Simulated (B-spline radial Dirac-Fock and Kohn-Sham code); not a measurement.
# Bk⁶⁺: scattering cross sections and density moments

System: berkelium as Bk⁶⁺, configuration [Rn] 5f5.

Input of the calculation (task.json; shells as n, l, electrons):

```json
{"items": [{
  "Z": 97,
  "q": 6,
  "cfg": [[1, 0, 2], [2, 0, 2], [2, 1, 6], [3, 0, 2], [3, 1, 6], [3, 2, 10], [4, 0, 2], [4, 1, 6], [4, 2, 10], [4, 3, 14], [5, 0, 2], [5, 1, 6], [5, 2, 10], [5, 3, 5], [6, 0, 2], [6, 1, 6]],
  "A": 247,
  "rrms": 5.8153,
  "do": ["scatter"],
  "s": [0.0, 0.06, 0.08, 0.09, 0.11, 0.14, 0.16, 0.2, 0.24, 0.29, 0.35, 0.43, 0.51, 0.62, 0.75, 0.91, 1.1, 1.33, 1.6, 1.94, 2.34, 2.83, 3.42],
  "pz": [0, 0.1, 0.2, 0.3, 0.4, 0.5, 0.6, 0.8, 1.0, 1.2, 1.4, 1.6, 1.8, 2.0, 2.5, 3.0, 4.0, 5.0, 7.0, 10.0, 15.0, 20.0, 30.0, 40.0, 60.0, 100.0],
  "hv_scatter": [5000, 10000, 17479.3, 20000, 50000, 200000, 500000, 1000000]
}]}
```

Launch: `python xray_run.py task.json out`

The computed values come from an atomic code on a B-spline grid: Dirac-Fock densities.

| Item | Value |
| --- | --- |
| Sum of ⟨r⟩ | 42.81 bohr |
| Sum of ⟨r²⟩ | 39.68 bohr² |
| Sum of ⟨1/r⟩ | 864.57 per bohr |
| Langevin diamagnetic susceptibility | -31.4 × 10⁻⁶ cm³/mol |
| Lamb shielding (α²/3)Σ⟨1/r⟩ | 15350 ppm |

Coherent scattering is the Thomson cross section weighted by f₀², without anomalous dispersion; incoherent scattering is Klein-Nishina weighted by S. The Lamb formula is the non-relativistic shielding expression. Electron correlation is left out.

```csv
hν (keV),coherent (b),incoherent (b),incoherent per electron (b)
5,3837,7.444,0.0818
10,2411,14.57,0.160
17.4793,1403,21.90,0.241
20,1201,23.69,0.260
50,346.9,33.94,0.373
200,34.65,33.56,0.369
500,6.498,25.46,0.280
1000,1.730,18.95,0.208
```

Incoherent scattering overtakes coherent scattering between 200 and 500 keV.
